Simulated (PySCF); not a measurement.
SMILES CCS[SiH2]N[SiH3], C2H11NSSi2

Molfile (atoms numbered from 1):
```
C2H11NSSi2
     RDKit          3D

 17 16  0  0  0  0  0  0  0  0999 V2000
   -2.9028   -0.2527    0.0573 C   0  0  0  0  0  0  0  0  0  0  0  0
   -2.2188    1.0843    0.2612 C   0  0  0  0  0  0  0  0  0  0  0  0
   -0.5867    0.9728    1.0880 S   0  0  0  0  0  0  0  0  0  0  0  0
    0.5929    0.1324   -0.4964 Si  0  0  0  0  0  4  0  0  0  0  0  0
    2.2354    0.6462   -0.3029 N   0  0  0  0  0  0  0  0  0  0  0  0
    3.6576   -0.3043    0.0338 Si  0  0  0  0  0  4  0  0  0  0  0  0
   -3.9072   -0.1114   -0.3737 H   0  0  0  0  0  0  0  0  0  0  0  0
   -3.0069   -0.7924    1.0102 H   0  0  0  0  0  0  0  0  0  0  0  0
   -2.3331   -0.8972   -0.6306 H   0  0  0  0  0  0  0  0  0  0  0  0
   -2.8142    1.7340    0.9203 H   0  0  0  0  0  0  0  0  0  0  0  0
   -2.0936    1.6215   -0.6923 H   0  0  0  0  0  0  0  0  0  0  0  0
   -0.0400    0.6177   -1.7661 H   0  0  0  0  0  0  0  0  0  0  0  0
    0.6264   -1.3592   -0.5106 H   0  0  0  0  0  0  0  0  0  0  0  0
    2.3612    1.6557   -0.2648 H   0  0  0  0  0  0  0  0  0  0  0  0
    3.2928   -1.7368   -0.1611 H   0  0  0  0  0  0  0  0  0  0  0  0
    4.7732    0.0614   -0.8933 H   0  0  0  0  0  0  0  0  0  0  0  0
    4.1604   -0.1130    1.4308 H   0  0  0  0  0  0  0  0  0  0  0  0
  1  2  1  0
  2  3  1  0
  3  4  1  0
  4  5  1  0
  5  6  1  0
  1  7  1  0
  1  8  1  0
  1  9  1  0
  2 10  1  0
  2 11  1  0
  4 12  1  0
  4 13  1  0
  5 14  1  0
  6 15  1  0
  6 16  1  0
  6 17  1  0
M  END
```

Method used: PySCF, GIAO B3LYP/pcSseg-1 magnetisability, rotational g tensor and spin-rotation constants, non-relativistic, gas phase. Geometry: PBE0-D3(BJ)/def2-SVP.

**Question.** Give the nuclear spin-rotation constants along the inertial axes (H = +C I·J) beside the isotropic shieldings.

**Answer.** Rotational constants 5.4384, 0.6919, 0.6585 GHz. A star marks the isotopologue with that one atom substituted, in its own axes.
```tsv
atom	isotope	Caa (kHz)	Cbb (kHz)	Ccc (kHz)	mean (kHz)	σ (ppm)
N5	14N	0.269	0.018	0.022	0.103	243.9
H7	1H	-0.009	-0.066	-0.063	-0.046	30.1
H8	1H	-0.587	-0.070	0.011	-0.215	30.2
H9	1H	-0.262	-0.022	-0.080	-0.121	30.6
H10	1H	-0.239	-0.018	-0.069	-0.109	29.0
H11	1H	-0.509	-0.067	0.011	-0.188	29.0
H12	1H	-0.324	-0.039	0.001	-0.121	26.1
H13	1H	-0.414	-0.018	-0.008	-0.147	26.1
H14	1H	-0.651	-0.049	-0.041	-0.247	31.8
H15	1H	-0.447	-0.007	-0.023	-0.159	26.8
H16	1H	-0.061	-0.055	-0.022	-0.046	26.7
H17	1H	-0.442	0.006	-0.033	-0.156	26.7
C1	13C*	0.862	0.107	0.108	0.359	156.4
C2	13C*	0.899	0.123	0.114	0.379	148.2
S3	33S*	0.752	0.174	0.175	0.367	582.2
Si4	29Si*	-3.307	-0.450	-0.438	-1.398	343.2
Si6	29Si*	-2.985	-0.420	-0.382	-1.262	391.5
```
For the geometry as given, no vibrational averaging.

**Question.** How do the rotational constants and the g tensor change when H7, H8, H9, H10, H11, H12, H13, H14, H15, H16, H17 are replaced by deuterium?

**Answer.** Constants 4.2300, 0.5991, 0.5728 GHz; g -0.0424, -0.0069, -0.0075, against -0.0545, -0.0078, -0.0086 before.

The PySCF run behind this (17 atoms in its input) took 48 s (wall time) on one thread of Intel Xeon Platinum 8259CL, with a peak memory of 0.84 GiB. The host was shared, so the time is rough.
